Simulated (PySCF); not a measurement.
**A survey of 29Si NMR shifts**

One computed conformer, no solvent, no relativistic terms, rapidly exchanging positions averaged. Coordinates at the GFN2-xTB level; GIAO PBE0/pcSseg-1 shieldings; PySCF 2.14.0 with density-fitted response routines.

Shieldings were converted by a linear fit to measured shifts: 29Si (scatter 8.9 ppm rms, 25.8 ppm with the 6 outliers that the fit left out vs TMS, solution or neat liquid). Occasional misses reach two or three times the rms, and more in compound classes unlike the fitted ones.

**Question.** Give the 29Si shifts of `N#C[C@]1(F)CC[SiH2]C[SiH2]1`, `F/C=C(/F)[C@H]([SiH3])O[SiH3]`, `C#CC[C@](F)([SiH2]C)C(F)F`, `CC(=S)S[SiH](Cl)Cl`, `N#CC1(F)[SiH2]CCC[SiH2]1`, `FC[C@H](Cl)[SiH2]CC[SiH3]`.

**Answer.** 
```tsv
compound	environment	δ (ppm)
[N:1]#[C:2][C@:3]1([F:4])[CH2:5][CH2:6][SiH2:7][CH2:8][SiH2:9]1	Si9: silicon bonded to 2 C, 2 H, in a 6-membered ring	-35.2
[N:1]#[C:2][C@:3]1([F:4])[CH2:5][CH2:6][SiH2:7][CH2:8][SiH2:9]1	Si7: silicon bonded to 2 C, 2 H, in a 6-membered ring	-45.4
[F:1]/[CH:2]=[C:3](/[F:4])[C@H:5]([SiH3:6])[O:7][SiH3:8]	Si8: silicon bonded to O, 3 H	-37.4
[F:1]/[CH:2]=[C:3](/[F:4])[C@H:5]([SiH3:6])[O:7][SiH3:8]	Si6: silicon bonded to C, 3 H	-60.3
C#CC[C@](F)([SiH2]C)C(F)F	silicon bonded to 2 C, 2 H	-37.1
CC(=S)S[SiH](Cl)Cl	silicon bonded to 2 Cl, S, H	-6.5
N#CC1(F)[SiH2]CCC[SiH2]1	silicon bonded to 2 C, 2 H, in a 6-membered ring (×2)	-32.2
[F:1][CH2:2][C@H:3]([Cl:4])[SiH2:5][CH2:6][CH2:7][SiH3:8]	Si5: silicon bonded to 2 C, 2 H	-34.9
[F:1][CH2:2][C@H:3]([Cl:4])[SiH2:5][CH2:6][CH2:7][SiH3:8]	Si8: silicon bonded to C, 3 H	-61.4
```

Run times: 6 timed runs behind this (PBE0/pcSseg-1 NMR shielding; inputs of 11 to 20 atoms) took 42 s to 2.3 min of wall time each (median 54 s), on one thread of various Arm Neoverse and Intel Xeon processors. The hosts were shared with other jobs.
